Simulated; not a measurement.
Reactions of `ClB(Cl)[SiH2][GeH3]`.

Computed with an electronic-structure code on PBE0-D4/def2-TZVP structures; ΔE is electronic, products minus reactants. CCSD(T)/CBS adds triple-zeta CCSD(T) − MP2 to the extrapolated MP2 energy (def2 sets, frozen cores). This one scheme is used for every species. For Br, Ge outer-core shells are correlated without core-valence functions, which leaves a few kJ/mol of doubt a bond. Scalar relativity is left out up to krypton. One conformer a species, not always the lowest.

| reaction | MP2/CBS(def2) (kJ/mol) | CCSD/CBS(def2) (kJ/mol) | CCSD(T)/CBS(def2) (kJ/mol) |
| --- | --- | --- | --- |
| `ClB(Cl)[SiH2][GeH3]` + `[SiH3]Cl` → `Cl[SiH2][SiH2][GeH3]` + `ClBCl` | -14 | -16 | -15 |
| `ClB(Cl)[SiH2][GeH3]` + HCl → `Cl[SiH2][GeH3]` + `ClBCl` | -104 | -102 | -98 |
| `ClB(Cl)[SiH2][GeH3]` + HBr → `ClB(Cl)Br` + `[SiH3][GeH3]` | -81 | -73 | -72 |
| `ClB(Cl)[SiH2][GeH3]` + CH₃OH → `CO[SiH2][GeH3]` + `ClBCl` | -93 | -93 | -89 |
| `ClB(Cl)[SiH2][GeH3]` + H₂ → `[SiH3]B(Cl)Cl` + GeH₄ | 12 | 1 | 7 |
| `ClB(Cl)[SiH2][GeH3]` + silanol → `[SiH3]OB(Cl)Cl` + `[SiH3][GeH3]` | -140 | -143 | -139 |
| `ClB(Cl)[SiH2][GeH3]` + `N=CS` → `N=[C](S)[GeH3]` + `[SiH3]B(Cl)Cl` | 39 | 42 | 41 |
| `ClB(Cl)[SiH2][GeH3]` + `OCC(F)(F)F` → `FC(F)(F)COB(Cl)Cl` + `[SiH3][GeH3]` | -131 | -131 | -129 |
| `ClB(Cl)[SiH2][GeH3]` + CH₃NH₂ → `CNB(Cl)Cl` + `[SiH3][GeH3]` | -147 | -145 | -143 |
| `ClB(Cl)[SiH2][GeH3]` + ethanol → `CCOB(Cl)Cl` + `[SiH3][GeH3]` | -149 | -148 | -146 |

Largest T1 diagnostic: 0.014, for `N=CS`.

Wall-clock times of runs on species here (2 to 12 atoms): PBE0-D4/def2-TZVP relaxation (24 runs), 0.15 to 92 s each on 2 to 4 threads, plus one NVIDIA H100 GPU for 3 of the runs; PBE0-D4/def2-TZVP vibrational analysis (19 runs), 0.15 s to 2.8 min each on 2 to 4 threads, plus one NVIDIA H100 GPU for one of the runs. They ran on various AMD EPYC and Arm Neoverse processors (where recorded). Some hosts and some GPUs were shared, so the times are rough. The program was a development build.
